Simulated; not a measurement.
One change: `CBOCN` becomes `CCOCN`.

PBE0-D4/def2-TZVP geometries, multiplicity 1. Each molecule was computed in one conformer, which needn't be the lowest.

```json
{"property": "HOMO energy (B3LYP/def2-TZVPP) / eV", "`CBOCN`": "-7.18"}
{"property": "size of the dipole moment (PBE/def2-TZVPP) / D", "`CBOCN`": "2.10"}
{"property": "size of the dipole moment (ωB97M-V/def2-TZVPP) / D", "`CBOCN`": "2.15"}
{"property": "HOMO–LUMO gap (PBE/def2-TZVPP) / eV", "`CBOCN`": "5.26"}
{"property": "HOMO energy (ωB97M-V/def2-TZVPP) / eV", "`CBOCN`": "-9.85"}
{"property": "HOMO–LUMO gap (ωB97M-V/def2-TZVPP) / eV", "`CBOCN`": "12.00"}
```

Task: Give the same properties after the change, and the shifts. (An estimate is asked.)

Result: the program gave:
```tsv
property	`CCOCN`	shift
HOMO energy (B3LYP/def2-TZVPP) / eV	-7.16	0.02
size of the dipole moment (PBE/def2-TZVPP) / D	0.73	-1.37
size of the dipole moment (ωB97M-V/def2-TZVPP) / D	0.85	-1.30
HOMO–LUMO gap (PBE/def2-TZVPP) / eV	6.21	0.95
HOMO energy (ωB97M-V/def2-TZVPP) / eV	-9.81	0.04
HOMO–LUMO gap (ωB97M-V/def2-TZVPP) / eV	12.46	0.46
```

Dipoles are sizes alone; their direction can turn.

B3LYP here is the variant with VWN-RPA as its local correlation; programs differ in this.

Positive LUMOs are unbound, so they and the gaps depend on the basis.

Wall-clock times of runs on species here (13 to 14 atoms): PBE0-D4/def2-TZVPP single point (2 runs), 2 to 3.2 s each; wB97M-V/def2-TZVPP single point (2 runs), 8.5 to 12 s each; PBE0-D4/def2-TZVP relaxation (2 runs), 19 to 88 s each. They ran on 4 threads of Arm Neoverse V1 or Arm Neoverse V2. The hosts were shared with other jobs. The program was a development build.
